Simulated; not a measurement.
Reactions of `O[SiH2][SnH2][SiH3]`.

Calculated with an electronic-structure code (gas phase, PBE0-D4/def2-TZVP geometries, no zero-point term in ΔE). CCSD(T)/CBS adds triple-zeta CCSD(T) − MP2 to the extrapolated MP2 energy (def2 sets, frozen cores). This one scheme is used for every species. DFT in def2-TZVPP. Elements past krypton have def2 core potentials. For Ge, I, Se, Sn outer-core shells are correlated without core-valence functions, which leaves a few kJ/mol of doubt a bond. Scalar relativity is left out up to krypton. One conformer a species, not always the lowest.

| reaction | PBE0-D4 (kJ/mol) | HF/CBS(def2) (kJ/mol) | r2SCAN-D4 (kJ/mol) | ωB97M-V (kJ/mol) |
| --- | --- | --- | --- | --- |
| `O[SiH2][SnH2][SiH3]` + HI → `O[SiH2]I` + `[SiH3][SnH3]` | -70 | -87 | -73 | -75 |
| `O[SiH2][SnH2][SiH3]` + `COCCCl` → `[SiH3][SnH2][CH2]Cl` + `COC[SiH2]O` | 41 | 43 | 36 | 30 |
| `O[SiH2][SnH2][SiH3]` + `CCCC=O` → `O=CC[SiH2]O` + `C[CH2][SnH2][SiH3]` | 1 | 4 | -5 | -7 |
| `O[SiH2][SnH2][SiH3]` + `C[Se]C` → `[CH3][SnH2][SiH3]` + `C[Se][SiH2]O` | -63 | -69 | -67 | -69 |
| `O[SiH2][SnH2][SiH3]` + `C[SiH]1[SiH2]S1` → `[SiH3][SiH]1[SiH2]S1` + `[CH3][SnH2][SiH2]O` | 43 | 47 | 44 | 47 |
| `O[SiH2][SnH2][SiH3]` + `B[SeH]` → `[BH2][SnH2][SiH3]` + `O[SiH2][SeH]` | 59 | 41 | 58 | 52 |
| `O[SiH2][SnH2][SiH3]` + `[OH][AlH2]` → `[AlH2][O][SnH2][SiH3]` + `O[SiH3]` | 7 | -28 | -3 | -6 |
| `O[SiH2][SnH2][SiH3]` + `O[SiH](O)S[SiH3]` → `O[SiH2]S[SiH](O)O` + `[SiH3][SnH2][SiH3]` | -32 | -23 | -33 | -33 |
| `O[SiH2][SnH2][SiH3]` + `[SiH3]O[SiH2]S` → `O[SiH2]O[SiH2]S` + `[SiH3][SnH2][SiH3]` | -41 | -36 | -41 | -41 |
| `O[SiH2][SnH2][SiH3]` + `[CH3][Ge]([F])([F])[F]` → `[F][Ge]([F])([F])[SiH3]` + `[CH3][SnH2][SiH2]O` | 41 | 42 | 40 | 38 |

Task: Give the CCSD(T)/CBS values in the same order. (An estimate is asked.)

Result: the program gave: -72, 32, -7, -71, 40, 53, -9, -31, -40, 39 kJ/mol.

Largest T1 diagnostic: 0.014, for `[AlH2][O][SnH2][SiH3]`.

Wall times of runs on species here (2 to 14 atoms): PBE0-D4/def2-TZVPP single point (29 runs), 0.35 to 14 s each on 2 to 4 threads, plus one NVIDIA H100 GPU for 2 of the runs; CCSD(T)/def2-TZVPP single point (29 runs), 0.8 s to 9.3 min each on 2 to 4 threads, plus one NVIDIA H100 GPU for 2 of the runs. They ran on various AMD EPYC, Arm Neoverse and Intel Xeon processors (where recorded). Some hosts and some GPUs were shared, so the times are rough. The program was a development build.
